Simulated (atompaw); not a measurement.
## Building the PAW (atompaw) potential for selenium (PBE, scalar-relativistic).

selenium (Se), PAW, made with atompaw 4.2.0.5 (PBE, scalar-relativistic). Core [Ne], reference 3s2 3p6 3d10 4s2 4p3 (charge +1). Waves: 3s (bound): rc 0.85 bohr; 4s (bound): rc 1.10 bohr; 3p (bound): rc 1.05 bohr; 4p (bound): rc 1.10 bohr; 3d (bound): rc 0.65 bohr; 3d channel at -0.5 Ry: rc 1.10 bohr. Local part: ultrasoft scheme with l = 3 at 0 Ry, radius 0.90 bohr. Core correction: smooth core density matched at 1.05 bohr. Augmentation charge: besselshape compensation charge, radius 0.90 bohr; PAW radius 1.10 bohr; waves and projectors: custom rrkj gramschmidtortho.

All-electron outer shells of the reference configuration (PBE, scalar-relativistic, ld1.x):

```tsv
shell	level (eV)	outermost node (bohr)	outermost maximum (bohr)
2p	-1424.18	–	0.13
3s	-224.02	0.24	0.50
3p	-163.48	0.21	0.50
3d	-63.61	–	0.45
4s	-26.86	0.70	1.49
4p	-15.41	0.74	1.75
```

Task: Does this generation succeed?

Result: No. atompaw 4.2.0.5 stopped with "atompaw: The overlap operator has at least one negative eigenvalue!": the overlap operator built from these waves and projectors is not positive definite.

Time and hardware: the atompaw run behind this lasted 3 s of wall time on one thread (processor not recorded).
